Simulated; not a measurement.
Reactions of C$_{2}$H$_{4}$AlNO (`[CH3][AlH][N]=C=O`).

Isolated molecules relaxed with PBE0-D4/def2-TZVP; ΔE leaves out vibrations. CCSD(T)/CBS adds triple-zeta CCSD(T) − MP2 to the extrapolated MP2 energy (def2 sets, frozen cores). This one scheme is used for every species. DFT in def2-TZVPP. Triplets are unrestricted, without spin–orbit coupling. For Br outer-core shells are correlated without core-valence functions, which leaves a few kJ/mol of doubt a bond. Scalar relativity is left out up to krypton. Each species was taken in one conformer, which may not be the lowest. Close contacts that the SMILES don't draw, and that count in the energies: S···Al 2.56 Å in `[CH3][AlH][O]CS`.

```
                                                                          reaction  CCSD(T)/CBS(def2) (kJ/mol)
                              `[CH3][AlH][N]=C=O` + HCl → `O=C=[N][AlH][Cl]` + CH₄                           ?
               `[CH3][AlH][N]=C=O` + `BC(=C)Br` → `C=[C](Br)[AlH][CH3]` + `BN=C=O`                          52
                   `[CH3][AlH][N]=C=O` + silanol → `[CH3][AlH][O][SiH3]` + `N=C=O`                         -13
`[CH3][AlH][N]=C=O` + `O[SiH2]O[SiH](O)O` → `CO[SiH](O)O[SiH2]O` + `O=C=[N][AlH2]`                         104
                         `[CH3][AlH][N]=C=O` + `OCS` → `[CH3][AlH][O]CS` + `N=C=O`                           ?
                        `[CH3][AlH][N]=C=O` + `CBN` → `CB[NH][AlH][CH3]` + `N=C=O`                           ?
                         `[CH3][AlH][N]=C=O` + `FCS` → `[CH3][AlH][S]CF` + `N=C=O`                          37
                         `[CH3][AlH][N]=C=O` → `O=C=[N][AlH2]` + `[CH2]` (triplet)                         484
                                  `[CH3][AlH][N]=C=O` + H₂ → `O=C=[N][AlH2]` + CH₄                         -19
                               `[CH3][AlH][N]=C=O` + H–F → `O=C=[N][AlH][F]` + CH₄                        -188
```

**Question.** Fill in the missing values. (Estimate.)

**Answer.** The calculation gave: `[CH3][AlH][N]=C=O` + HCl → `O=C=[N][AlH][Cl]` + CH₄: -167.3 kJ/mol; `[CH3][AlH][N]=C=O` + `OCS` → `[CH3][AlH][O]CS` + `N=C=O`: -12.4 kJ/mol; `[CH3][AlH][N]=C=O` + `CBN` → `CB[NH][AlH][CH3]` + `N=C=O`: +72.8 kJ/mol.

Largest T1 diagnostic: 0.018, for `N=C=O`.

Wall times of runs on species here (2 to 15 atoms): PBE0-D4/def2-TZVPP single point (23 runs), 0.05 to 16 s each on 2 to 4 threads, plus one NVIDIA H100 GPU for 2 of the runs; PBE0-D4/def2-TZVP relaxation (23 runs), 0.15 s to 4.3 min each on 2 to 4 threads, plus one NVIDIA H100 GPU for 2 of the runs; CCSD(T)/def2-TZVPP single point (23 runs), 0.1 s to 5.4 min each on 2 to 4 threads, plus one NVIDIA H100 GPU for 4 of the runs; PBE0-D4/def2-TZVP vibrational analysis (19 runs), 0.15 s to 3.6 min each on 2 to 4 threads. They ran on various AMD EPYC, Arm Neoverse and Intel Xeon processors (where recorded). Some hosts and some GPUs were shared with other jobs. The program was a development build.
